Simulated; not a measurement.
Reactions of ClF$_{2}$GeH$_{2}$N (`[NH2][Ge]([F])([F])[Cl]`).

Program: an electronic-structure code. Geometries: PBE0-D4/def2-TZVP. ΔE: electronic, gas phase. CCSD(T)/CBS adds triple-zeta CCSD(T) − MP2 to the extrapolated MP2 energy (def2 sets, frozen cores). This one scheme is used for every species, atoms too. For atomizations the MP2-based limit and the directly extrapolated one differ by several kJ/mol either way, and by 10 to 25 for some Ge, Se and Sn compounds, so smaller differences from it don't rank the levels. Functionals use def2-TZVPP. No spin–orbit coupling; open shells (•) take unrestricted orbitals. Spin–orbit coupling would lower the free atoms: a little for Cl, F; clearly for Ge. For Br, Ge, Se outer-core shells are correlated without core-valence functions, so the limit isn't a true one: a few kJ/mol of doubt a bond, and 10 to 20 or more in all where bonds break to atoms. Scalar relativity is left out up to krypton. Each species was taken in one conformer, which may not be the lowest.

```tsv
reaction	r2SCAN-D4 (kJ/mol)	LDA (SPW92) (kJ/mol)	ωB97M-V (kJ/mol)	CCSD(T)/CBS(def2) (kJ/mol)
`[NH2][Ge]([F])([F])[Cl]` + NH₃ → `[NH2][Ge]([NH2])([F])[F]` + HCl	46	37	42	38
`[NH2][Ge]([F])([F])[Cl]` → Cl• + `[NH2][Ge]([F])[F]`•	401	455	412	424
`[NH2][Ge]([F])([F])[Cl]` + `C[N](C)[Ge][F]` → `[NH2][Ge]([F])([F])[F]` + `C[N](C)[Ge][Cl]`	-2	-1	1	-5
`[NH2][Ge]([F])([F])[Cl]` → F₂ + `[NH2][Ge][Cl]`	704	696	696	710
`[NH2][Ge]([F])([F])[Cl]` + H₂Se → `[F][Ge]([F])([Cl])[SeH]` + NH₃	-38	-35	-33	-34
`[NH2][Ge]([F])([F])[Cl]` → F• + `[NH2][Ge]([F])[Cl]`•	521	610	533	552
`[NH2][Ge]([F])([F])[Cl]` + HBr → `[F][Ge]([F])([Cl])[Br]` + NH₃	-49	-42	-46	-44
`[NH2][Ge]([F])([F])[Cl]` + H₂ → `[F][GeH]([F])[Cl]` + NH₃	4	-1	1	3
`[NH2][Ge]([F])([F])[Cl]` + H–F → `[NH2][Ge]([F])([F])[F]` + HCl	4	9	6	9
`[NH2][Ge]([F])([F])[Cl]` → Cl• + 2 F• + Ge• + 2 H• + N•	2423	2842	2420	2434
```

Largest T1 diagnostic: 0.015, for `[NH2][Ge]([F])[F]`•.

Wall times of runs on species here (2 to 11 atoms): PBE0-D4/def2-TZVPP single point (18 runs), 0.05 to 12 s each on 2 to 4 threads; B97M-V/def2-TZVPP single point (18 runs), 0.15 to 22 s each on 2 to 4 threads; CCSD(T)/def2-TZVPP single point (18 runs), 0.1 s to 6.4 min each on 2 to 4 threads, plus one NVIDIA H100 GPU for one of the runs; PBE0-D4/def2-TZVP vibrational analysis (18 runs), 0.15 s to 8.3 min each on 2 to 4 threads. They ran on various AMD EPYC, Arm Neoverse and Intel Xeon processors (where recorded). Some hosts and some GPUs were shared with other jobs. The program was a development build.
